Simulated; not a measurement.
V(S2CMe)3 (C₆H₉S₆V). The state is a triplet with charge 0. Geometry PBE-D4/def2-SVP, basis def2-TZVP.

Cartesian coordinates in Å:
```
V 0.019 -0.010 -0.017
S 0.021 2.234 0.902
C 1.709 1.999 1.014
C 2.600 3.041 1.622
S 2.339 0.512 0.459
H 3.621 2.986 1.196
H 2.180 4.055 1.477
H 2.682 2.864 2.717
S -2.299 -0.040 -0.728
C -1.673 0.560 -2.199
C -2.579 0.929 -3.337
S 0.017 0.778 -2.310
H -2.062 0.809 -4.309
H -3.505 0.321 -3.319
H -2.875 1.997 -3.242
S -0.291 -1.194 2.077
C 0.021 -2.584 1.136
C -0.043 -3.958 1.734
S 0.355 -2.358 -0.523
H 0.642 -4.651 1.207
H 0.197 -3.932 2.815
H -1.075 -4.360 1.627
```

| run | HOMO (eV) | LUMO (eV) |
| --- | --- | --- |
| A | -4.64 | -4.17 |
| B | -8.66 | -0.62 |
| C | -6.53 | -2.86 |
| D | -5.13 | -4.09 |

HOMO and LUMO are taken over both spins.

Problem. The runs used PBE, PBE0, r2SCAN, ωB97M-V. Estimate which is which.

Solution. A PBE (0 % exact exchange); B ωB97M-V (range-separated); C PBE0 (25 % exact exchange); D r2SCAN (0 % exact exchange). Exact exchange lowers occupied and raises empty levels; among semilocal functionals meta-GGAs tend to open the gap a little, and such runs are hard to tell apart. The gap grows from 0.47 eV (PBE) to 8.03 eV (ωB97M-V).

Time and hardware: 4 timed runs behind this (inputs of 22 atoms) took 39 s to 9.9 min of wall time each, on 8 threads of Arm Neoverse N1. Of these: PBE-D4/def2-TZVP single point, 39 s; wB97M-V/def2-TZVP single point, 5.6 min. This isn't a like-for-like benchmark. The hosts were shared, so the times are rough. The program was a development build.
